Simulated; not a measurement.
Isoelectronic series with 73 electrons, each ion in its NIST ground configuration. All-electron calculation, scalar-relativistic Kohn-Sham, LDA (Slater exchange, Perdew-Wang correlation), spin-unpolarised, spherical densities, point nucleus. Program: a radial shooting solver on a logarithmic mesh with Libxc functionals. Total energies (hartree) and orbital eigenvalues (hartree) (* marks an orbital that is empty in some or all of the ions):

ion        configuration  E (hartree)         5d        6s*
Ta     [Xe] 4f14 5d3 6s2  -15595.3444   -0.13901   -0.20627
W+     [Xe] 4f14 5d4 6s1  -16132.7607   -0.44082   -0.45857
Re2+       [Xe] 4f14 5d5  -16681.6406   -0.79843   -0.75089
Os3+       [Xe] 4f14 5d5  -17241.9483   -1.29723   -1.13237
Ir4+       [Xe] 4f14 5d5  -17813.7202   -1.86571   -1.56369
Pt5+       [Xe] 4f14 5d5  -18397.0399   -2.49611   -2.04052
Au6+       [Xe] 4f14 5d5  -18992.0023   -3.18365   -2.56017
Hg7+       [Xe] 4f14 5d5  -19598.7114   -3.92515   -3.12087
Tl8+       [Xe] 4f14 5d5  -20217.2790   -4.71837   -3.72139
Pb9+       [Xe] 4f14 5d5  -20847.8245   -5.56164   -4.36083
Bi10+      [Xe] 4f14 5d5  -21490.4744   -6.45370   -5.03856
Po11+      [Xe] 4f14 5d5  -22145.3620   -7.39355   -5.75411
At12+      [Xe] 4f14 5d5  -22812.6282   -8.38037   -6.50714
Rn13+      [Xe] 4f14 5d5  -23492.4208   -9.41353   -7.29745
Fr14+      [Xe] 4f14 5d5  -24184.8954  -10.49248   -8.12488
Ra15+      [Xe] 4f14 5d5  -24890.2156  -11.61676   -8.98937
Ac16+      [Xe] 4f14 5d5  -25608.5531  -12.78600   -9.89092
Th17+      [Xe] 4f14 5d5  -26340.0886  -13.99988  -10.82957
Pa18+      [Xe] 4f14 5d5  -27085.0119  -15.25812  -11.80542
U19+       [Xe] 4f14 5d5  -27843.5227  -16.56048  -12.81860
Np20+      [Xe] 4f14 5d5  -28615.8313  -17.90677  -13.86931
Pu21+      [Xe] 4f14 5d5  -29402.1591  -19.29681  -14.95775

5d drops below 6s between W+ and Re2+.

Timing: 22 timed runs behind this needed 0.13 to 0.21 s of wall time each (median 0.15 s), on one thread (processor not recorded).
